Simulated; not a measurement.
`FC(F)[SiH2][SiH3]` + `FCO[SiH3]` → `FC(F)[SiH3]` + `FC([SiH3])O[SiH3]`  (redistribution)

Computed with an electronic-structure code on PBE0-D4/def2-TZVP structures; ΔE is electronic, products minus reactants. CCSD(T)/CBS is the MP2 limit (def2-TZVPP, def2-QZVPP) plus CCSD(T) − MP2 in def2-TZVPP, frozen cores. DFT in def2-TZVPP. B3LYP here is the variant with VWN-RPA as its local correlation; programs differ in this. One conformer a species, not always the lowest.

`FC(F)[SiH2][SiH3]`:

Cartesian coordinates in Å:
```
F -0.467 -0.091 -2.218
C 0.358 0.737 -1.510
F -0.349 1.872 -1.231
Si 0.907 -0.118 0.125
Si -0.982 -0.644 1.401
H 1.180 1.022 -2.177
H 1.812 0.830 0.829
H 1.680 -1.330 -0.256
H -1.865 -1.565 0.641
H -1.725 0.597 1.739
H -0.548 -1.310 2.657
```

`FCO[SiH3]`:

```xyz
9

F    -0.788   -0.405    1.765
C     0.350    0.212    1.294
O     0.117    0.781    0.070
Si   -0.282   -0.079   -1.292
H     0.617    1.000    2.001
H     1.128   -0.561    1.243
H     0.530   -1.325   -1.333
H     0.049    0.805   -2.432
H    -1.722   -0.426   -1.316
```

`FC(F)[SiH3]`:

```xyz
8

F     1.331    0.473   -1.282
C     0.663    0.685   -0.109
F     0.037    1.895   -0.210
Si   -0.631   -0.705    0.174
H     1.417    0.775    0.682
H     0.094   -1.996    0.265
H    -1.575   -0.703   -0.968
H    -1.336   -0.424    1.449
```

`FC([SiH3])O[SiH3]`:

Z-matrix (Å, degrees):
```
C
Si 1 1.913
O 1 1.380 2 109.3
F 1 1.395 2 109.0 3 -119.6
H 1 1.100 2 113.1 3 123.8
H 2 1.485 1 108.3 3 -62.7
H 2 1.485 1 108.9 3 178.0
H 2 1.482 1 108.5 3 57.5
Si 3 1.663 1 123.6 2 178.3
H 9 1.480 3 105.6 1 -159.0
H 9 1.488 3 108.8 1 -39.8
H 9 1.482 3 111.6 1 81.3
```

| level | ΔE (kcal/mol) | difference from CCSD(T)/CBS |
| --- | --- | --- |
| B3LYP-D4 | 7.9 | -0.3 |
| ωB97X-V | 8.3 | 0.1 |
| B2PLYP | 7.7 | -0.5 |
| PBE0 | 10.6 | 2.4 |
| B3LYP | 7.9 | -0.3 |
| HF/def2-TZVPP | 7.7 | -0.5 |
| SCS-MP2/def2-TZVPP | 7.2 | -1.0 |
| CCSD/def2-TZVPP | 8.5 | 0.3 |
| SCS-MP2/def2-QZVPP | 7.0 | -1.2 |
| MP2/CBS(def2) | 7.5 | -0.7 |
| CCSD(T)/CBS | 8.2 | 0 |

Largest T1 diagnostic among the species: 0.013.

CCSD(T)/CBS has its own doubt, a few kJ/mol and more with outer-core shells, so smaller differences from it don't rank the levels.

Wall-clock times of runs on species here (8 to 12 atoms): PBE0-D4/def2-TZVPP single point (4 runs), 2.3 to 3.6 s each on 2 to 4 threads; B3LYP-D4/def2-TZVPP single point (4 runs), 2.7 to 5.5 s each on 2 to 4 threads; wB97X-V/def2-TZVPP single point (4 runs), 5.5 to 9.5 s each on 2 to 4 threads; PBE0-D4/def2-TZVP relaxation (4 runs), 16 to 47 s each on 2 to 4 threads; PBE0-D4/def2-TZVP vibrational analysis (2 runs), 77 s to 2 min each on 2 threads; CCSD(T)/def2-TZVPP single point (4 runs), 49 s to 4.1 min each on 2 to 4 threads. They ran on AMD EPYC 7B13 or Arm Neoverse V1. The hosts were shared, and the program was a development build.
